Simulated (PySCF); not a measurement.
**C6H16O2Zn2: core ionisation energies**

Species: (EtZn-mu-OMe)2, C6H16O2Zn2 (singlet state).
Bonds: Zn1–C2, Zn1–O4, Zn1–O9, C2–C3, O4–C5, O4–Zn6, Zn6–C7, Zn6–O9, C7–C8, O9–C10. Hydrogens: H11, H12 on C2; H13, H14, H15 on C3; H16, H17, H18 on C5; H19, H20 on C7; H21, H22, H23 on C8; H24, H25, H26 on C10.

The calculation used delta-SCF UKS SCAN, pcX-2 on the ionised atom (unc-x2c-TZVPall on a metal), pcseg-1 elsewhere, spin-free X2C in PySCF. Each binding energy is the total energy of the core-ionised species, with the hole localised on one atom, minus that of the ground state; both are solved self-consistently, so orbital relaxation is included.

Task: Give the core binding energies atom by atom.

Result: 
```csv
atom(s),bonded to,level,binding energy (eV),above the level's lowest (eV),count
C2/C7,"C, 2 H and Zn",C 1s,289.32,0.00,2
C3/C8,C and 3 H,C 1s,290.21,+0.89,2
O4/O9,C and 2 Zn,O 1s,537.00,0.00,2
C5/C10,O and 3 H,C 1s,291.90,+2.58,2
```

Lowest listed C 1s: C2/C7, bonded to C, 2 H and Zn. Highest, 2.58 eV above it: C5/C10, bonded to O and 3 H. The widest gap between neighbouring values is 1.69 eV, between 290.21 and 291.90 eV.

Task: What is the longest wavelength that can ionise C 1s of C3/C8 vertically?

Result: λ = hc/E = 12398.42 eV Å / 290.21 eV = 42.722 Å.

Topologically equivalent atoms share the value of their first member; where this conformer doesn't relate them by symmetry, their own values could differ. Not every level is listed. No level of zinc is listed. Geometry: PBE0-D3(BJ)/def2-SVP; no solvent, vibrations or thermal averaging. Metal 2p energies of this one-determinant scheme are less reliable than its 1s energies.

Cost: the PySCF run behind this (26 atoms in its input) took 66 s (wall time) on 2 threads of AMD EPYC 9R45, with a peak memory of 1.6 GiB. The host was shared, so the time is rough.
